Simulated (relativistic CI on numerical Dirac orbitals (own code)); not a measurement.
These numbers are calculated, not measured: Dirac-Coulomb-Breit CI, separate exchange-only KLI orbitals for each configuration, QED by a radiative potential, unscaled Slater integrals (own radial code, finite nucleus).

Configuration list (outside the closed core [Ar] 3d10): 4s²4p⁶4d, 4s²4p⁶4f, 4s²4p⁵4d², 4s²4p⁵4d4f, 4s4p⁶4d², 4s4p⁶4d4f, 4s²4p⁶5s, 4s²4p⁶5p, 4s²4p⁶5d, 4s²4p⁵4d5s, 4s²4p⁶5f, 4p⁶4d²4f, 4s²4p⁶5g, 4s4p⁶4f5s, 4s²4p⁵4d5p, 4s²4p⁵4d5d, 4s4p⁶4d5s, 4p⁶4d³, 4p⁵4d⁴, 4p⁵4d³4f, 4p⁶4d4f², 4p⁶4f³, 4p⁵4d²4f², 4p⁵4d4f³, 4p⁶4f²5s, 4s4p⁶4f², 4s4p⁵4f³, 4s4p⁶4f5p, 4s4p⁵4f²5p, 4p⁶4f²5p. Double excitations out of closed p, d and f shells are left out; levels of such configurations are missing from the list, as are those of other unlisted configurations, and high levels can miss mixing partners. These lack a partner that the ground configuration has and come out too high: 4s²4p⁵4d5s, 4s²4p⁵4d5p, 4s²4p⁵4d5d, 4s²4p⁶5d, 4s²4p⁶5f.

At this charge energies of transitions that change n are usually good to better than 1 %, and those within a shell (Δn = 0) to a few per cent.

Outline of the computed level scheme of Bh LXXI. Lowest level of each configuration: 4s²4p⁶4d ²D3/2 at 0.000 eV; 4s²4p⁵4d² ⁴D°3/2 at 279.986 eV; 4s²4p⁶4f ²F°5/2 at 490.659 eV; 4s²4p⁵4d4f ⁴G5/2 at 728.298 eV.

Some strong electric-dipole decays among the lowest 45 levels: 4s²4p⁶4f ²F°5/2 → 4s²4p⁶4d ²D3/2 (6.9e+12 s⁻¹); 4s²4p⁵4d² ²D°5/2 → 4s²4p⁶4d ²D5/2 (5.9e+12 s⁻¹); 4s²4p⁵4d² ²P°1/2 → 4s²4p⁶4d ²D3/2 (5.0e+12 s⁻¹); 4s²4p⁵4d² ²P°3/2 → 4s²4p⁶4d ²D5/2 (4.4e+12 s⁻¹); 4s²4p⁵4d² ²D°3/2 → 4s²4p⁶4d ²D3/2 (4.3e+12 s⁻¹); 4s²4p⁵4d4f ²H9/2 → 4s²4p⁵4d² ²G°7/2 (3.0e+12 s⁻¹); 4s²4p⁵4d² ²F°7/2 → 4s²4p⁶4d ²D5/2 (2.8e+12 s⁻¹); 4s²4p⁵4d4f ⁴G7/2 → 4s²4p⁵4d² ⁴F°5/2 (2.4e+12 s⁻¹).

LS names give the leading component of a level, which can be under half, so a name can repeat, a term be missing and a line seem to break the LS rules.

Time and hardware: the calculation behind this took 17 s on one thread of Intel Xeon Platinum 8488C (Sapphire Rapids). The host was shared, so the time is rough.
